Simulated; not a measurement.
Results of a calculation; reference values are marked as such.
The nitrogen ion N3+, configuration [He] 2s2. Level of theory: non-relativistic Kohn-Sham, PBEsol, spin-unpolarised, spherical densities, point nucleus (a radial shooting solver on a logarithmic mesh with Libxc functionals).

Local quantities along the radius. ELF = 1/(1 + alpha^2) is the electron localisation function; alpha = (tau - tau_W)/tau_unif compares the Pauli kinetic energy density with that of the uniform gas; 4 pi r^2 rho is in e/bohr; r v_xc is r times the local exchange-correlation potential (hartree bohr); -r V(r) is the screened charge that the Kohn-Sham potential presents (atomic units).

| r (bohr) | ELF | alpha | 4 pi r^2 rho | r v_xc | -r V(r) |
|---|---|---|---|---|---|
| 0.007914 | 1.000 | 2.012e-06 | 0.1486 | -0.06085 | 6.935 |
| 0.009666 | 1.000 | 3.089e-06 | 0.2163 | -0.07059 | 6.917 |
| 0.01181 | 1.000 | 4.773e-06 | 0.3132 | -0.08226 | 6.895 |
| 0.01442 | 1.000 | 7.433e-06 | 0.4505 | -0.09621 | 6.868 |
| 0.01761 | 1.000 | 0.00001169 | 0.6426 | -0.1128 | 6.835 |
| 0.02151 | 1.000 | 0.00001858 | 0.9077 | -0.1323 | 6.794 |
| 0.02628 | 1.000 | 0.00002998 | 1.267 | -0.1552 | 6.745 |
| 0.03184 | 1.000 | 0.00004824 | 1.721 | -0.1807 | 6.686 |
| 0.03889 | 1.000 | 0.00008081 | 2.326 | -0.2110 | 6.613 |
| 0.0475 | 1.000 | 0.0001389 | 3.078 | -0.2451 | 6.525 |
| 0.05801 | 1.000 | 0.0002465 | 3.966 | -0.2829 | 6.420 |
| 0.07085 | 1.000 | 0.0004545 | 4.950 | -0.3237 | 6.296 |
| 0.08654 | 1.000 | 0.0008787 | 5.941 | -0.3661 | 6.153 |
| 0.1057 | 1.000 | 0.001801 | 6.800 | -0.4081 | 5.992 |
| 0.1281 | 1.000 | 0.003834 | 7.333 | -0.4453 | 5.821 |
| 0.1564 | 1.000 | 0.009180 | 7.409 | -0.4768 | 5.630 |
| 0.1911 | 0.999 | 0.02449 | 6.876 | -0.4960 | 5.428 |
| 0.2334 | 0.994 | 0.07449 | 5.761 | -0.4970 | 5.217 |
| 0.285 | 0.935 | 0.2629 | 4.282 | -0.4754 | 4.995 |
| 0.3482 | 0.479 | 1.042 | 2.823 | -0.4378 | 4.766 |
| 0.4252 | 0.071 | 3.623 | 1.784 | -0.4048 | 4.544 |
| 0.5152 | 0.032 | 5.498 | 1.388 | -0.3237 | 4.274 |
| 0.6293 | 0.155 | 2.334 | 1.524 | -0.4453 | 4.188 |
| 0.7686 | 0.812 | 0.4813 | 1.873 | -0.5426 | 4.074 |
| 0.9388 | 0.993 | 0.08429 | 2.017 | -0.6134 | 3.951 |
| 1.147 | 1.000 | 0.01425 | 1.740 | -0.6252 | 3.809 |
| 1.401 | 1.000 | 0.002263 | 1.155 | -0.5647 | 3.647 |
| 1.711 | 1.000 | 0.0003165 | 0.5697 | -0.4507 | 3.479 |
| 2.073 | 1.000 | 0.00003936 | 0.2104 | -0.3783 | 3.386 |
| 2.532 | 1.000 | 3.376e-06 | 0.05065 | -0.3219 | 3.323 |
| 3.092 | 1.000 | 2.013e-07 | 0.007546 | -0.2094 | 3.209 |
| 3.777 | 1.000 | 7.596e-09 | 0.0006304 | -0.1014 | 3.101 |

On this mesh the ELF has minima near r = 0.52 bohr, which separate the shells.

The calculation behind this took 0.04 s of wall time on one thread (processor not recorded).
